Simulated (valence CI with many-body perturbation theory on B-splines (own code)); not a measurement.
E1 transitions of At⁸⁰⁺

Computed by relativistic CI+MBPT: three valence electrons over a frozen Dirac-Fock core [He], radial functions for each j: 11 s, 11 p, 9 d, 7 f, 5 g, 2 h, 1 i, with the one-electron correlation potential Σ1, the two-electron term Σ2, the three-electron term Σ3, Breit, model QED; selected CI, second order for the rest (own B-spline code, finite nucleus).

The last digits are not significant, and no measured levels were compared; by estimate large intervals hold to a few tenths of a per cent, small ones and those within an open d or f shell to about a per cent.

Lines 51 to 100 of 295 in falling wavelength, among levels below 157500 × 10³ cm⁻¹, chosen from the strongest by gf and those to the six lowest levels. Wavelengths and rates use the calculated energies. Electric multipoles are in the length gauge, E1 and E2 with the static RPA response of the core. Weak lines are less certain than strong ones. Lines between different terms over intervals too small for the method are left out, as are lines whose strength nearly cancels. The highest levels of a list are the least certain.

Levels are named by their leading jj configuration (3d3/2^4 stands for four electrons in 3d with j = 3/2), which in mixed levels can hold well under half, so a name can repeat and another be missing. Letters in brackets count levels of one name in rising energy.

| λ vac (Å) | Upper | Lower | A (s⁻¹) | S (a.u.) |
| --- | --- | --- | --- | --- |
| 13.47 | (2s 2p3/2 3p3/2) J=7/2 | (2s 2p3/2 3s) J=5/2 | 5.72e+12 | 5.52e-02 |
| 13.43 | (2s 2p3/2 3p3/2) J=5/2 [a] | (2s 2p3/2 3s) J=3/2 [a] | 2.49e+12 | 1.79e-02 |
| 13.41 | (2p1/2 2p3/2 3p3/2) J=3/2 [b] | (2p1/2 2p3/2 3s) J=3/2 [b] | 1.75e+12 | 8.32e-03 |
| 13.35 | (2p1/2 2p3/2 3p3/2) J=5/2 [b] | (2p1/2 2p3/2 3s) J=3/2 [b] | 2.08e+12 | 1.46e-02 |
| 13.34 | (2s 2p3/2 3p3/2) J=1/2 [a] | (2s 2p3/2 3s) J=3/2 [a] | 5.04e+12 | 1.18e-02 |
| 13.32 | (2p1/2^2 3p3/2) J=3/2 | (2p1/2^2 3s) J=1/2 | 5.47e+12 | 2.55e-02 |
| 13.32 | (2s 2p1/2 3p3/2) J=5/2 | (2s 2p1/2 3s) J=3/2 | 4.36e+12 | 3.05e-02 |
| 13.27 | (2s 2p3/2 3p3/2) J=3/2 [b] | (2s 2p3/2 3s) J=3/2 [b] | 2.70e+12 | 1.24e-02 |
| 13.27 | (2s 2p1/2 3p3/2) J=3/2 [a] | (2s 2p1/2 3s) J=1/2 [a] | 5.55e+12 | 2.56e-02 |
| 13.25 | (2s^2 3p3/2) J=3/2 | (2s^2 3s) J=1/2 | 6.04e+12 | 2.77e-02 |
| 13.21 | (2p1/2 2p3/2 3p3/2) J=5/2 [b] | (2p1/2 2p3/2 3s) J=5/2 | 2.23e+12 | 1.52e-02 |
| 13.20 | (2p1/2 2p3/2 3p3/2) J=3/2 [b] | (2p1/2 2p3/2 3s) J=1/2 | 1.88e+12 | 8.55e-03 |
| 13.14 | (2s 2p3/2 3p3/2) J=3/2 [b] | (2s 2p3/2 3s) J=1/2 | 3.48e+12 | 1.56e-02 |
| 13.14 | (2s 2p1/2 3p3/2) J=3/2 [b] | (2s 2p1/2 3s) J=3/2 | 2.82e+12 | 1.26e-02 |
| 13.07 | (2s 2p3/2 3p3/2) J=1/2 [b] | (2s 2p3/2 3s) J=1/2 | 5.02e+12 | 1.11e-02 |
| 13.02 | (2p1/2 2p3/2 3p3/2) J=3/2 [b] | (2p1/2 2p3/2 3s) J=3/2 [a] | 2.05e+12 | 8.94e-03 |
| 12.97 | (2s^2 3d5/2) J=5/2 | (2s 2p1/2 3s) J=3/2 | 1.61e+12 | 1.04e-02 |
| 12.95 | (2s 2p3/2 3p3/2) J=5/2 [a] | (2s 2p3/2 3s) J=5/2 | 3.47e+12 | 2.23e-02 |
| 12.86 | (2p1/2 2p3/2 3p3/2) J=1/2 [b] | (2p1/2 2p3/2 3s) J=3/2 [b] | 5.07e+12 | 1.06e-02 |
| 5.082 | (2s^2 2p3/2) J=3/2 | (2s 2p1/2^2) J=1/2 | 1.97e+11 | 5.09e-05 |
| 4.083 | (2s 2p1/2 2p3/2) J=3/2 [a] | (2s^2 2p1/2) J=1/2 | 4.75e+11 | 6.38e-05 |
| 4.059 | (2s 2p3/2^2) J=5/2 | (2s^2 2p3/2) J=3/2 | 1.14e+13 | 2.25e-03 |
| 4.017 | (2p1/2 2p3/2^2) J=3/2 | (2s 2p1/2 2p3/2) J=1/2 | 2.93e+13 | 3.74e-03 |
| 3.990 | (2p1/2 2p3/2^2) J=5/2 | (2s 2p1/2 2p3/2) J=3/2 [b] | 3.60e+13 | 6.77e-03 |
| 3.982 | (2p1/2 2p3/2 3p3/2) J=3/2 [a] | (2s 2p1/2 3p3/2) J=3/2 [b] | 1.86e+13 | 2.32e-03 |
| 3.982 | (2p1/2 2p3/2 3d5/2) J=3/2 [a] | (2s 2p1/2 3d5/2) J=3/2 | 1.88e+13 | 2.34e-03 |
| 3.980 | (2p1/2 2p3/2 3d5/2) J=5/2 [a] | (2s 2p1/2 3d5/2) J=5/2 [b] | 1.46e+13 | 2.72e-03 |
| 3.972 | (2p1/2 2p3/2 3d3/2) J=5/2 [a] | (2s 2p1/2 3d3/2) J=5/2 | 1.89e+13 | 3.51e-03 |
| 3.972 | (2p1/2 2p3/2 3s) J=3/2 [b] | (2s 2p1/2 3s) J=1/2 [b] | 2.76e+13 | 3.42e-03 |
| 3.972 | (2p3/2^3) J=3/2 | (2s 2p3/2^2) J=3/2 | 7.37e+13 | 9.11e-03 |
| 3.971 | (2p3/2^3) J=3/2 | (2s 2p3/2^2) J=1/2 | 1.75e+13 | 2.16e-03 |
| 3.970 | (2p1/2 2p3/2 3d5/2) J=9/2 | (2s 2p1/2 3d5/2) J=7/2 | 3.13e+13 | 9.67e-03 |
| 3.968 | (2p1/2 2p3/2 3p3/2) J=7/2 | (2s 2p1/2 3p3/2) J=5/2 | 3.45e+13 | 8.50e-03 |
| 3.957 | (2s 2p3/2 3d5/2) J=7/2 [b] | (2s^2 3d5/2) J=5/2 | 4.02e+13 | 9.84e-03 |
| 3.956 | (2p1/2 2p3/2 3d5/2) J=5/2 [b] | (2s 2p1/2 3d5/2) J=3/2 | 1.45e+13 | 2.65e-03 |
| 3.953 | (2s 2p3/2 3p3/2) J=5/2 [b] | (2s^2 3p3/2) J=3/2 | 4.71e+13 | 8.61e-03 |
| 3.953 | (2p1/2 2p3/2 3d3/2) J=5/2 [b] | (2s 2p1/2 3d3/2) J=3/2 [b] | 3.07e+13 | 5.62e-03 |
| 3.952 | (2p1/2 2p3/2 3d3/2) J=7/2 | (2s 2p1/2 3d3/2) J=5/2 | 3.14e+13 | 7.66e-03 |
| 3.950 | (2p1/2 2p3/2 3p1/2) J=5/2 | (2s 2p1/2 3p1/2) J=3/2 | 3.54e+13 | 6.47e-03 |
| 3.950 | (2p1/2 2p3/2 3d5/2) J=7/2 [a] | (2s 2p1/2 3d5/2) J=5/2 [a] | 2.63e+13 | 6.40e-03 |
| 3.948 | (2p1/2 2p3/2 3p3/2) J=5/2 [a] | (2s 2p1/2 3p3/2) J=3/2 [a] | 2.52e+13 | 4.60e-03 |
| 3.948 | (2p1/2 2p3/2 3p1/2) J=3/2 [b] | (2s 2p1/2 3p1/2) J=1/2 [b] | 3.54e+13 | 4.30e-03 |
| 3.947 | (2p1/2 2p3/2 3d5/2) J=7/2 [b] | (2s 2p1/2 3d5/2) J=5/2 [b] | 1.63e+13 | 3.95e-03 |
| 3.945 | (2p1/2 2p3/2 3d3/2) J=3/2 [b] | (2s 2p1/2 3d3/2) J=3/2 [b] | 1.78e+13 | 2.16e-03 |
| 3.943 | (2s 2p3/2 3d3/2) J=3/2 [b] | (2s^2 3d3/2) J=3/2 | 4.80e+13 | 5.81e-03 |
| 3.940 | (2p1/2 2p3/2 3p3/2) J=5/2 [b] | (2s 2p1/2 3p3/2) J=3/2 [b] | 1.41e+13 | 2.55e-03 |
| 3.937 | (2s 2p3/2 3d3/2) J=5/2 [b] | (2s^2 3d3/2) J=3/2 | 4.34e+13 | 7.84e-03 |
| 3.935 | (2s 2p3/2 3p1/2) J=1/2 | (2s^2 3p1/2) J=1/2 | 4.98e+13 | 3.00e-03 |
| 3.934 | (2p1/2 2p3/2 3s) J=5/2 | (2s 2p1/2 3s) J=3/2 | 3.50e+13 | 6.31e-03 |
| 3.934 | (2s 2p3/2 3d5/2) J=3/2 [b] | (2s^2 3d5/2) J=5/2 | 3.72e+13 | 4.47e-03 |

Cost: the calculation behind this took 84 s (wall time) on one thread of AMD EPYC 9R45 (Zen 5). The host was shared with other jobs, which can slow a run.
